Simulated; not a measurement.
The numbers below are computed, except where a source is named.
Coulomb parameter of the 6d shell of the seaborgium ion Sg3+ in the model configuration [Rn] 5f14 6d2 7s1, as a second difference U = [E(n + 1) + E(n - 1) - 2 E(n)] / (1)^2 with all orbitals relaxed. "Bare": the charge of the atom changes with n. "Screened": the 7s shell takes up the change at fixed total charge, which measures U(6d,6d) + U(7s,7s) - 2 U(6d,7s). Level of theory: scalar-relativistic Kohn-Sham, BLYP, spin-unpolarised, spherical densities, finite nucleus; Fermi nuclear charge, rms radius 5.97 fm (estimated from 0.836 A^(1/3) + 0.57 fm) (a radial shooting solver on a logarithmic mesh with Libxc functionals).

case,configuration,E - E(n) (eV)
start,[Rn] 5f14 6d2 7s1,0.000
bare +1,[Rn] 5f14 6d3 7s1,-25.162
bare -1,[Rn] 5f14 6d1 7s1,35.990
screened +1,[Rn] 5f14 6d3,0.645
screened -1,[Rn] 5f14 6d1 7s2,-0.176

U(bare) = 10.828 eV, U(screened by 7s) = 0.469 eV, against the Slater integral F0(6d,6d) = 12.563 eV with frozen orbitals.

Timing: 5 timed runs behind this took 0.25 to 0.26 s of wall time each (median 0.26 s), on one thread (processor not recorded).
